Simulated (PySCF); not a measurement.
An unknown is described by computed data only.

Formula: C4H8N2OSi2.

| Item | Value |
| --- | --- |
| Dipole | 0.32 D [PBE0/pcSseg-1] |
| Rotational structure | rotational constants A, B, C: 1.447, 0.616, 0.490 GHz [GFN2-xTB] |
| NMR, other nuclei | isotropic shieldings of nuclei other than C and H, by class: 236 (2 N), 282 (1 O), 397 (1 Si), 411 (1 Si) ppm [GIAO PBE0/pcSseg-1] |
| 13C NMR | chemical shifts (computed TMS as zero) by class: 93.1 (1 C), 84.7 (1 C), 74.4 (1 C), 73.3 (1 C) ppm [GIAO PBE0/pcSseg-1] |
| 1H NMR | chemical shifts (computed TMS as zero) by class: 5.15 (3 H), 1.28 (1 H), 0.79 (4 H) ppm [GIAO PBE0/pcSseg-1] |

The electronic properties come from PySCF, for the isolated species, density fitting. Levels stand in brackets. Isolated species at its GFN2-xTB geometry (one conformer only). Each NMR value is the plain mean over a class of atoms that symmetry, rotation or inversion makes alike.

**Question.** Propose a structure and show how it fits.

**Answer.** Numbering: `[CH:1]#[C:2][C:3]#[C:4][Si:5]([NH2:6])([NH2:7])[O:8][SiH3:9]`. Its formula, C4H8N2OSi2, gives 4 degrees of unsaturation: 0 rings and 4 π bonds in the structure found. 4 carbons fall into 4 classes; from least to most shielded: alkyne carbon [C3] (93.1 ppm), alkyne carbon [C4] (84.7 ppm), alkyne carbon [C2] (74.4 ppm), terminal alkyne carbon [C1] (73.3 ppm). Hydrogen classes from least to most shielded: 3 H on an oxygen-bound silicon, Si9 (5.15 ppm), 1 H on a terminal alkyne carbon, C1 (1.28 ppm), 4 H on 2 silicon-bound nitrogens, N6/N7 (0.79 ppm). The other shieldings belong to: 236 ppm, silicon-bound nitrogen [N6/N7]; 282 ppm, siloxane oxygen [O8]; 397 ppm, oxygen-bound silicon [Si9]; 411 ppm, oxygen-bound silicon [Si5]. The optimised geometry has point group C1 and is an asymmetric top. Structure: `C#CC#C[Si](N)(N)O[SiH3]`. Computed isomers that give other values at the same levels: `N#CCCO[Si@H]([SiH3])C#N` (13C chemical shifts (computed TMS as zero) by class: 125.1 (1 C), 123.1 (1 C), 66.9 (1 C), 22.4 (1 C) ppm). The assignments are read from this structure; whether some other isomer fits the data as well wasn't checked.

The values belong to the conformer `[CH:1]#[C:2][C:3]#[C:4][Si:5]([NH2:6])([NH2:7])[O:8][SiH3:9]`: C4–Si5–O8–Si9 33°, H–N6–Si5–C4 -74°, H–N6–Si5–C4 62°, H–N7–Si5–C4 55°, H–N7–Si5–C4 -169°.

Run times: of two timed runs behind this (PBE0/pcSseg-1 NMR shielding; inputs of 17 atoms), the shorter took 36 s of wall time and the longer 81 s, on one thread of Arm Neoverse N1 (where recorded). Some hosts were shared, so the times are rough.
